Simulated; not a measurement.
The numbers below are computed, except where a source is named.
Ionisation ladder of nickel, from Ni XIII to Ni XXIV. Each ion is in the ground configuration listed by NIST, and IE = E(next ion) - E(this ion). Code: a radial shooting solver on a logarithmic mesh with Libxc functionals. Model: scalar-relativistic Kohn-Sham, PBEsol, spin-polarised, spherical densities, finite nucleus; open shells are filled with parallel spins first; Fermi nuclear charge, rms radius 3.7757 fm.

species   configuration  IE, Delta-SCF (eV)  -e(HOMO) (eV)     HOMO  <r> HOMO (bohr)  IE, NIST (eV)       kind  error (eV)
Ni XIII    [Ne] 3s2 3p4              383.94         368.11  3p down            0.651          384.5  semi-emp.        -0.6
Ni XIV     [Ne] 3s2 3p3              427.13         409.97    3p up            0.637            429  semi-emp.        -2.2
Ni XV      [Ne] 3s2 3p2              461.75         444.47    3p up            0.626            463  semi-emp.        -1.0
Ni XVI     [Ne] 3s2 3p1              496.29         479.15    3p up            0.617            495  semi-emp.        +0.9
Ni XVII        [Ne] 3s2              569.58         553.93       3s            0.617          571.1  semi-emp.        -1.5
Ni XVIII       [Ne] 3s1              608.37         592.55    3s up            0.609         607.02  semi-emp.        +1.4
Ni XIX             [Ne]              1545.5         1494.4       2p            0.211         1540.1       exp.        +5.4
Ni XX      [He] 2s2 2p5              1648.6         1597.2  2p down            0.207           1646  semi-emp.        +2.6
Ni XXI     [He] 2s2 2p4              1751.2         1700.4  2p down            0.204           1758  semi-emp.        -6.8
Ni XXII    [He] 2s2 2p3              1894.3         1838.8    2p up            0.200           1880  semi-emp.       +14.3
Ni XXIII   [He] 2s2 2p2              2006.2         1950.5    2p up            0.197           2008  semi-emp.        -1.9
Ni XXIV    [He] 2s2 2p1              2117.3         2062.3    2p up            0.194           2131  semi-emp.       -13.2

Reference values: NIST Atomic Spectra Database (exp. = measured, semi-emp. = semi-empirical, theory = theoretical value adopted there). Errors are taken from the NIST values before rounding. The ionisation energy per charge of the ion left behind rises most, in proportion, at Ni XIX ([Ne]), from 33.799 to 81.341 eV. Against the entries that are not theoretical the mean signed error is 0.0 % and the largest +0.8 %. Open shells are spherical and high-spin; term and fine-structure splittings are not resolved.

Run times: 13 timed runs behind this needed 0.05 to 2.9 s of wall time each (median 0.07 s), on one thread (processor not recorded).
